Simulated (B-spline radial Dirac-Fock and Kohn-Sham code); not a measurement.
Calculated with a B-spline atomic structure program, using one-electron (LDA, Dirac) transition rates at Dirac-Fock energies. Free neutral atoms.

Question: Order these holes by natural width, smallest first.
A. Am L3 (2p3/2)
B. Dy M5 (3d5/2)
C. I K (1s)
D. Mo M5 (3d5/2)
E. Hg L3 (2p3/2)

Answer: D (0.152 eV), B (1.17 eV), E (5.73 eV), A (8.91 eV), C (10.4 eV).
